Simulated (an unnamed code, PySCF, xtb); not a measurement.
Reaction 3 R1 → P1, each structure at its B3LYP-D3(BJ)/def2-TZVP stationary point, reached from a drawn start (curvature not checked).
R1, BHO2 (SMILES O=BO) (charge 0, multiplicity 1):
```
atom    x (Å)    y (Å)    z (Å)
----  -------  -------  -------
O     -0.8050  -0.3384   0.0615
B      0.4663  -0.0741  -0.1977
O      1.6323   0.1209  -0.4639
H     -1.2937   0.2917   0.6001
```
P1: B3H3O6 (SMILES OB1OB(O)OB(O)O1), charge 0, multiplicity 1.

| level | reaction energy (eV) |
|---|---|
| GFN1-xTB | -4.144 |
| PBE/def2-TZVPP | -6.020 |
| PBE-D3(BJ)/def2-TZVPP | -6.149 |
| PBE-D4/def2-TZVPP | -6.193 |
| BLYP/def2-TZVPP | -5.327 |
| BLYP-D4/def2-TZVPP | -5.700 |
| revPBE-D4/def2-TZVPP | -5.994 |
| B97M-V/def2-TZVPP | -6.572 |
| B3LYP-D4/def2-TZVPP | -6.276 |
| PBE0/def2-TZVPP | -6.634 |
| PBE0-D3(BJ)/def2-TZVPP | -6.750 |
| BHLYP-D4/def2-TZVPP | -6.942 |
| CAM-B3LYP-D4/def2-TZVPP | -6.656 |
| B2PLYP-D3(BJ)/def2-TZVPP | -6.257 |
| B2PLYP-D4/def2-TZVPP | -6.273 |
| MP2/cc-pVDZ | -6.202 |
| MP2/cc-pVTZ | -6.471 |
| MP2/cc-pVQZ | -6.368 |
| SCS-MP2/cc-pVTZ | -6.341 |
| CCSD(T)/cc-pVDZ | -6.318 |

P less R. No zero-point or thermal terms. One arrangement of each flexible species, with no search for the lowest.

Correlated levels freeze the cores.

The values were computed with the unnamed code with Gaussian orbitals; PySCF for the D3/D4 terms; xtb for the GFN methods. Each number belongs to the level named beside it.
